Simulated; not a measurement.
The same ligand exchange along the group O, S, Se, Te.

Program: an electronic-structure code. Geometries: PBE0-D4/def2-TZVP. ΔE: electronic, gas phase. CCSD(T)/CBS adds triple-zeta CCSD(T) − MP2 to the extrapolated MP2 energy (def2 sets, frozen cores). This one scheme is used for every species. DFT in def2-TZVPP. def2 core potentials past Kr. For Se, Te outer-core shells are correlated without core-valence functions, which leaves a few kJ/mol of doubt a bond. Scalar relativity is left out up to krypton. One conformer a species, not always the lowest.

```tsv
reaction	CCSD(T)/CBS(def2) (kcal/mol)
`C[SiH](N)O` + NH₃ → `C[SiH](N)N` + H₂O	?
`C[SiH](N)S` + NH₃ → `C[SiH](N)N` + H₂S	1.4
`C[SiH](N)[SeH]` + NH₃ → `C[SiH](N)N` + H₂Se	2.6
`C[SiH](N)[TeH]` + NH₃ → `C[SiH](N)N` + H₂Te	1.7
```

Fill in the missing values. (An estimate is asked.)

Computed: `C[SiH](N)O` + NH₃ → `C[SiH](N)N` + H₂O: +10.9 kcal/mol.

Largest T1 diagnostic: 0.010, for H₂Te.

Wall-clock times of runs on species here: CCSD(T)/def2-TZVPP single point (10 runs), 0.3 s to 2.7 min each. They ran on 2 to 4 threads of AMD EPYC 7R13 or Arm Neoverse V2 (where recorded). Some shared hosts; development build.
